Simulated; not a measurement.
The numbers below are computed, except where a source is named.
Species: Tb III. Configuration: [Kr] 4d10 4f9 5s1 5p6 5f1 (not the ground configuration). Code: a radial shooting solver on a logarithmic mesh with Libxc functionals. Model: scalar-relativistic Kohn-Sham, r2SCAN, spin-unpolarised, spherical densities, finite nucleus; meta-GGA in the generalised Kohn-Sham scheme; Fermi nuclear charge, rms radius 5.06 fm.

Unscreened Slater integrals over Kohn-Sham orbitals (eV).

integral      value
F0(5f,5f)    4.1382
F2(5f,5f)    2.2708
F4(5f,5f)    1.5119
F6(5f,5f)    1.1168
F0(5f,4f)    5.3267
F2(5f,4f)   0.36291
F4(5f,4f)   0.11749
F6(5f,4f)  0.070032
G0(5f,4f)   0.12935
G2(5f,4f)   0.11388
G4(5f,4f)  0.078736
G6(5f,4f)  0.058378
F0(5f,5p)    5.2335
F2(5f,5p)   0.71684
G2(5f,5p)   0.11045
G4(5f,5p)  0.080023
F0(5f,5s)    5.2536
G3(5f,5s)  0.044271
F0(4f,4f)    29.705
F2(4f,4f)    13.826
F4(4f,4f)    8.6173
F6(4f,4f)    6.1833
F0(4f,5p)    19.232
F2(4f,5p)    6.7688
G2(4f,5p)    3.6971
G4(4f,5p)    2.8194
F0(4f,5s)    21.461
G3(4f,5s)    4.2118
F0(5p,5p)    16.181
F2(5p,5p)    8.7678
F0(5p,5s)    17.253
G1(5p,5s)    11.595
F0(5s,5s)    18.644

Derived for the open shells (J is the average intra-shell exchange parameter used in DFT+U). 4f: F4/F2 = 0.623, F6/F2 = 0.447, J = (286 F2 + 195 F4 + 250 F6)/6435 = 1.116 eV. 5f: F4/F2 = 0.666, F6/F2 = 0.492, J = (286 F2 + 195 F4 + 250 F6)/6435 = 0.1901 eV.

The run behind this took 0.17 s of wall time on one thread (processor not recorded).
